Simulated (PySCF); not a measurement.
CH3Li, triplet, at a GFN2-xTB geometry (such geometries of metal compounds can be far from the true shape) (a higher spin typed on purpose: for a closed-shell molecule this is an excited state), atoms displaced at random by about 0.08 Å a coordinate.

Input for PySCF:
```python
from pyscf import gto, scf

mol = gto.M(
    atom='''
Li   -1.19250460   -0.80626899   -0.92786527
C     0.42253134    0.13706416    0.31102715
H     0.74155587   -0.67694145    0.65393385
H    -0.63137736    0.79690053    0.84365804
H     0.93941657    0.79502731   -0.56859712
''',
    basis='def2-tzvp',
    spin=2,
    verbose=4,
)

mf = scf.UHF(mol)
mf.kernel()
g = mf.nuc_grad_method()
grad = g.kernel()
```

**Question.** Estimate the number of basis functions that HF/def2-TZVP, gradient (PySCF) returns for this input.

**Answer.** 63

**Question.** Give the total energy at the level HF/def2-TZVP, gradient.

**Answer.** -46.9397 Eh

**Question.** Give the nuclear repulsion energy at the level HF/def2-TZVP, gradient.

**Answer.** 15.2478 Eh

**Question.** Estimate the Mulliken (on the basis functions themselves) charges in atom order that HF/def2-TZVP, gradient returns for this input.

**Answer.** Li1 -0.05, C2 -0.50, H3 0.18, H4 0.17, H5 0.19

**Question.** What is the computed HOMO energy (HF/def2-TZVP, gradient)?

**Answer.** -4.61 eV

**Question.** Estimate the dipole moment that HF/def2-TZVP, gradient returns for this input.

**Answer.** 4.15 D

These values belong to the state on which the SCF converged, which isn't shown to be the lowest.
